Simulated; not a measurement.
Values are calculated unless marked as measured or tabulated.
Species: Ho4+. Configuration: [Xe] 4f9.

Code: a radial shooting solver on a logarithmic mesh with Libxc functionals. Model: non-relativistic Kohn-Sham, r2SCAN, spin-polarised, spherical densities, point nucleus; open shells are filled with parallel spins first (spin-orbit coupling, left out, can overturn this in heavy ions); meta-GGA in the generalised Kohn-Sham scheme; relativity is left out, which matters for an element this heavy.

Energy parts (hartree):
| part | energy |
|---|---|
| total | -12065.7946 |
| kinetic | 12062.4319 |
| electron-nucleus | -28559.4629 |
| Hartree | 4688.9891 |
| exchange-correlation | -257.7526 |

Orbitals (lengths in bohr, moments of r in powers of bohr; r(max) is where P^2 peaks):
orbital  occ.  eigenvalue (hartree)      <r^2>      <r>   r(max)
1s up       1             -1908.248  0.0006849  0.02263  0.01501
1s down     1             -1908.248  0.0006849  0.02263  0.01501
2s up       1             -309.2384    0.01083  0.09609  0.08204
2s down     1             -309.2371    0.01083  0.09609  0.08204
2p up       3             -294.8435   0.008046  0.08146  0.06385
2p down     3             -294.8423   0.008045  0.08146  0.06385
3s up       1             -70.57791    0.06926   0.2465   0.2273
3s down     1             -70.44058    0.06912   0.2463   0.2272
3p up       3             -64.08544    0.06466   0.2365   0.2150
3p down     3             -63.96009    0.06452   0.2362   0.2149
3d up       5             -52.01308    0.05130   0.2093   0.1714
3d down     5             -51.92277    0.05115   0.2090   0.1712
4s up       1             -15.48232     0.3448   0.5532   0.5162
4s down     1             -15.25029     0.3453   0.5536   0.5161
4p up       3             -12.86398     0.3620   0.5646   0.5200
4p down     3             -12.63093     0.3628   0.5652   0.5200
4d up       5              -8.17562     0.4060   0.5923   0.5233
4d down     5              -7.94187     0.4085   0.5939   0.5234
5s up       1              -3.34754      1.900    1.303    1.186
5s down     1              -3.26901      1.958    1.323    1.199
5p up       3              -2.58682      2.282    1.425    1.277
5p down     3              -2.52553      2.357    1.449    1.294
4f up       7              -2.33637     0.6301   0.7105   0.5057
4f down     2              -2.11663     0.6723   0.7297   0.5082
5d up       0              -1.42059      3.758    1.816    1.562
5d down     0              -1.38653      3.880    1.846    1.593
6s up       0              -1.08641      9.502    2.919    2.738
6s down     0              -1.06137      9.767    2.956    2.760

The highest occupied level is 4f down at -57.597 eV. The spin density at the nucleus is 1.342 e/bohr^3 (1s -0.002, 2s -0.312, 3s -5.526, 4s 2.173, 5s 5.009). Spin moment in Bohr magnetons: 5. The density falls to 0.001 e/bohr^3 at r = 3.03 bohr. Summed over all electrons, <r^2> = 31.58 bohr^2, which gives a Langevin (diamagnetic) susceptibility term of -25 x 10^-6 cm^3/mol. Virial ratio -V/T = 2.00028. The electron density at the nucleus is 2.145e+05 e/bohr^3.

Time and hardware: the run behind this took 0.21 s of wall time on one thread (processor not recorded).
